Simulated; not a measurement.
Total energies of OsCp(CO)2(CN) (C8H5NO2Os) from the program at PBE-D4/def2-TZVP, gas phase (1 Eh = 27.2114 eV = 2625.5 kJ/mol). The reference geometry is relaxed at PBE-D4/def2-SVP.

```xyz
17

Os   -0.391    0.485   -0.237
C    -0.044   -1.267    1.233
C     1.135   -0.449    1.246
C     1.720   -0.465   -0.059
C     0.897   -1.309   -0.900
C    -0.186   -1.801   -0.104
H    -0.699   -1.470    2.088
H     1.499    0.132    2.103
H     2.637    0.054   -0.361
H     1.088   -1.552   -1.953
H    -0.974   -2.484   -0.443
C    -2.264    0.575   -0.430
O    -3.422    0.578   -0.543
C    -0.167    1.624   -1.726
O     0.010    2.293   -2.660
C    -0.443    2.090    0.980
N    -0.397    2.967    1.766
```

```
                 state                    geometry  energy (Eh)
      charge 0 singlet                   reference   -603.54514
      charge 1 doublet                   reference   -603.22687
      charge 1 doublet  relaxed at PBE-D4/def2-SVP   -603.23481
     charge -1 doublet                   reference   -603.54590
     charge -1 doublet  relaxed at PBE-D4/def2-SVP   -603.57406
      charge 0 triplet  relaxed at PBE-D4/def2-SVP   -603.44833
free Os atom (quintet)                           –    -90.59163
 free C atom (triplet)                           –    -37.79597
 free H atom (doublet)                           –     -0.49962
 free O atom (triplet)                           –    -75.00967
 free N atom (quartet)                           –    -54.53214
```

In the def2 sets Os takes a core potential; there is no spin–orbit coupling. Single mean-field runs in def2-TZVP are fitted with def2-universal-jkfit.

**Question.** Work out the vertical ionisation energy to the doublet.

**Answer.** E(charge 1 doublet) − E(charge 0 singlet) = -603.22687 − (-603.54514) = 0.31827 Eh = 8.66 eV. For comparison, −ε of the highest occupied level is 6.09 eV at this level, 2.57 eV less.

**Question.** Work out the vertical electron affinity, to the doublet.

**Answer.** E(charge 0 singlet) − E(charge -1 doublet) = -603.54514 − (-603.54590) = 0.00076 Eh = 0.02 eV; so near zero that its sign isn't settled. The basis lacks diffuse functions, which makes affinities too small.

**Question.** Give the fundamental gap IE − EA, the Mulliken electronegativity (IE + EA)/2 and the hardness (IE − EA)/2.

**Answer.** From the values in Eh: IE − EA = 0.31827 − 0.00076 = 0.31751 Eh = 8.64 eV; (IE + EA)/2 = 4.34 eV; (IE − EA)/2 = 4.32 eV. The HOMO–LUMO gap of the same run is 3.72 eV, 4.92 eV smaller than the fundamental gap.

**Question.** How much does the charge 1 doublet relax, and what is the adiabatic ionisation energy?

**Answer.** Relaxation: -603.22687 − (-603.23481) = 0.00794 Eh = 0.22 eV. Adiabatic ionisation energy: 0.31033 Eh = 8.44 eV, without zero-point energy. 

**Question.** How much does the charge -1 doublet relax, and what is the adiabatic electron affinity?

**Answer.** Relaxation: -603.54590 − (-603.57406) = 0.02816 Eh = 0.77 eV. Adiabatic electron affinity: 0.02892 Eh = 0.79 eV, without zero-point energy. 

**Question.** Which of the charge 0 states is lowest, and how far above it are the others?

**Answer.** The singlet. triplet: -603.44833 − (-603.54514) = 0.09681 Eh = 254.2 kJ/mol. A quintet, which d6 allows, wasn't run and may lie lower.

**Question.** What is the binding energy per atom against free atoms?

**Answer.** Atoms: 1 × (-90.59163) + 8 × (-37.79597) + 5 × (-0.49962) + 2 × (-75.00967) + 1 × (-54.53214) = -600.00897 Eh. Binding: -600.00897 − (-603.54514) = 3.53617 Eh = 96.22 eV, or 5.66 eV for each of 17 atoms (no zero-point energy, no counterpoise term).

At PBE-D4/def2-TZVP the highest occupied level of the charge -1 doublet lies above zero (up to 2.38 eV). Energy differences put its binding near zero (0.02 eV; vertical, to the charge 0 singlet, at PBE-D4/def2-TZVP), which leaves it undecided. At PBE-D4/def2-TZVP the highest occupied level of the relaxed charge -1 doublet lies above zero (up to 0.70 eV). By energy differences its removal costs 0.79 eV (each at its own geometry, to the charge 0 singlet, at PBE-D4/def2-TZVP); self-interaction error and the lack of diffuse functions both raise the level.

Run times: 6 timed runs behind this (PBE-D4/def2-TZVP single point; inputs of 17 atoms) took 2.2 to 6 s of wall time each (median 3.7 s), on one NVIDIA H100 GPU, with 2 threads of AMD EPYC 7R13. Launch command: `dft run in.yaml --threads 2 --pin off --events-out ev --progress --plain --max-ram 22528MiB --backend cuda --devices 0, --max-vram 18GiB`. The hosts and some GPUs were shared, so the times are rough. The program was a development build.
